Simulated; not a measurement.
Program: an electronic-structure code. Geometries: PBE0-D4/def2-TZVP. ΔE: electronic, gas phase. CBS: MP2 limit from def2 TZ/QZ plus the TZ coupled-cluster correction, frozen cores. This one scheme is used for every species. Double bonds are as drawn, so ΔE can hold a change between cis and trans. Functionals use def2-TZVPP. B3LYP here is the variant with VWN-RPA as its local correlation; programs differ in this. Each species was taken in one conformer, which may not be the lowest.

Consider the formal exchange of groups at a C–C bond: `C/C=C/C(F)F` + `C[SiH3]` → `C/C=C\C[SiH3]` + `FCF`.

`C/C=C/C(F)F`:

Z-matrix (Å, degrees):
```
C
C 1 1.487
H 1 1.094 2 110.6
H 1 1.091 2 111.9 3 -121.0
H 1 1.094 2 110.8 3 117.9
C 2 1.325 1 124.8 3 120.8
H 2 1.087 1 116.9 3 -59.0
C 6 1.488 2 124.0 1 180.0
H 6 1.087 2 121.4 1 0.4
F 8 1.365 6 109.9 2 124.8
F 8 1.356 6 111.9 2 5.8
H 8 1.097 6 113.2 2 -115.9
```

`C[SiH3]`:

Z-matrix (Å, degrees):
```
C
Si 1 1.871
H 1 1.092 2 110.8
H 1 1.092 2 110.8 3 -120.0
H 1 1.092 2 110.8 3 120.0
H 2 1.488 1 110.7 3 -179.9
H 2 1.488 1 110.7 3 -59.9
H 2 1.488 1 110.7 3 60.1
```

`C/C=C\C[SiH3]`:

```xyz
15

C    -0.964    1.806    0.473
C    -1.217    0.407    0.918
C    -0.805   -0.710    0.322
C     0.028   -0.818   -0.912
Si    1.846   -1.026   -0.462
H    -0.398    2.358    1.231
H    -0.402    1.858   -0.460
H    -1.905    2.348    0.331
H    -1.801    0.300    1.830
H    -1.063   -1.655    0.793
H    -0.066    0.062   -1.554
H    -0.278   -1.682   -1.509
H     2.017   -2.196    0.441
H     2.676   -1.243   -1.680
H     2.333    0.192    0.238
```

`FCF`:

Z-matrix (Å, degrees):
```
C
F 1 1.351
F 1 1.351 2 108.6
H 1 1.093 2 108.8 3 118.2
H 1 1.094 2 108.8 3 -118.2
```

Is it downhill or uphill in electronic energy at CCSD(T)/CBS, and by how much? (Estimate.)

The calculation gave: Uphill: ΔE = +24.0 kJ/mol.

What do these levels give: PBE0-D4, PBE, PBE0, B3LYP, HF/def2-QZVPP, MP2/CBS(def2)? (Best estimate.)

Computed: PBE0-D4 23.4, PBE 27.7, PBE0 27.7, B3LYP 30.7, HF/def2-QZVPP 31.7, MP2/CBS(def2) 19.6 kJ/mol.

Largest T1 diagnostic among the species: 0.011.

The D4 term adds −7.3 kJ/mol with B3LYP and −4.3 kJ/mol with PBE0; it sums over pairs of atoms, weighted by their polarisabilities, and B3LYP, whose exchange is more repulsive, gets the larger term. In def2-TZVPP, CCSD(T) changes the Hartree–Fock value by −7.6 kJ/mol (the triples alone add −1.1 kJ/mol) and MP2 changes it by −11.9 kJ/mol.

Wall times of runs on species here (5 to 15 atoms): PBE0-D4/def2-TZVPP single point (4 runs), 0.45 to 3.7 s each on 2 to 4 threads; PBE0-D4/def2-TZVP relaxation (4 runs), 2.4 to 37 s each on 2 to 4 threads; CCSD(T)/def2-QZVPP single point, 17 s on 2 threads; PBE0-D4/def2-TZVP vibrational analysis (3 runs), 7 s to 2.9 min each on 2 to 4 threads; MP2/def2-QZVPP single point (2 runs), 32 s each on 4 threads; CCSD(T)/def2-TZVPP single point (4 runs), 2.5 s to 6.8 min each on 2 to 4 threads. They ran on various Arm Neoverse and Intel Xeon processors (where recorded). Some hosts were shared, so the times are rough. The program was a development build.
